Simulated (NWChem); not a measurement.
```csv
,SMILES,formula,geometry optimised at
A,[Cl][InH][CH]=C,C2H4ClIn,PBE0/def2-SVP
B,C(/C=C/C=C)#N,C5H5N,B3LYP/6-31G* (spherical d)
C,[CH]1=NC=[N][GeH2]1,C2H4GeN2,PBE0/def2-SVP
D,[SiH3][O][BeH],BeSiH4O,B3LYP/6-31G* (spherical d)
```

Q: Rank by dipole moment, lowest first, as NWChem gives it at B97-D/def2-SVP; def2 core potentials past Kr. Flexible species stand in one conformer each, which need not be the lowest.

A: D (0.67 D), C (2.10 D), A (3.01 D), B (4.44 D)
